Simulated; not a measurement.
`C[S][Sn][F]` + dimethylamine → `C[N](C)[Sn][F]` + CH₃SH at 400 K and 1 bar (ligand exchange at the Sn–S bond).

Isolated molecules relaxed with PBE0-D4/def2-TZVP; ΔE leaves out vibrations. CBS: MP2 limit from def2 TZ/QZ plus the TZ coupled-cluster correction, frozen cores. This one scheme is used for every species. Elements past krypton have def2 core potentials. For Sn outer-core shells are correlated without core-valence functions, which leaves a few kJ/mol of doubt a bond. Each species was taken in one conformer, which may not be the lowest.

| species | CCSD(T)/CBS energy (Eh) | H − E (kJ/mol) | S (J/(mol·K)) |
| --- | --- | --- | --- |
| `C[S][Sn][F]` | -751.53065 | 134.7 | 370.2 |
| `CNC` | -135.00321 | 264.6 | 293.2 |
| `C[N](C)[Sn][F]` | -448.28993 | 251.6 | 389.1 |
| CH₃SH | -438.22835 | 138.7 | 269.4 |

H − E and S are ideal-gas, rigid-rotor, harmonic terms from PBE0-D4/def2-TZVP, for one conformer and one mirror image of each species. 1 Eh = 2625.50 kJ/mol, R = 8.31446 J/(mol·K).

Task: By hand: ΔE, ΔH, ΔS and ΔG.

Result: ΔE = (-448.28993) + (-438.22835) − (-751.53065) − (-135.00321) = 0.01558 Eh = 40.9 kJ/mol. Δ(H − E) = 251.6 + 138.7 − 134.7 − 264.6 = -9.0, so ΔH = 31.9 kJ/mol. ΔS = 389.1 + 269.4 − 370.2 − 293.2 = -4.9 J/(mol·K). ΔG = 31.9 − 400 × (-4.9)/1000 = 33.9 kJ/mol.

Task: By hand: the equilibrium constant, and the temperature at which ΔG would vanish if ΔH and ΔS stayed fixed.

Result: log₁₀ K = −ΔG/(RT ln 10) = -4.4. ΔH and −TΔS have one sign here, so there is no such temperature. One of them is within its doubt of zero, so this could turn.

The number of gas molecules stays the same, so ΔS is small and ΔH decides. A doubt of 5 kJ/mol in ΔE shifts log₁₀ K by 0.7 here. Other conformers and mirror images would add mixing entropy, several J/(mol·K) or more a flexible species. These are equilibria of isolated gas molecules and say nothing of rates. Largest T1 diagnostic: 0.017 (customary marks: 0.02 for closed shells, 0.045 for open ones).

Wall-clock times of runs on species here (6 to 11 atoms): PBE0-D4/def2-TZVP relaxation (4 runs), 2.7 to 37 s each; PBE0-D4/def2-TZVP vibrational analysis (4 runs), 7.5 s to 3.2 min each. They ran on 2 to 4 threads of Arm Neoverse V1 or Intel Xeon 6975P-C (where recorded). Some hosts were shared with other jobs. The program was a development build.
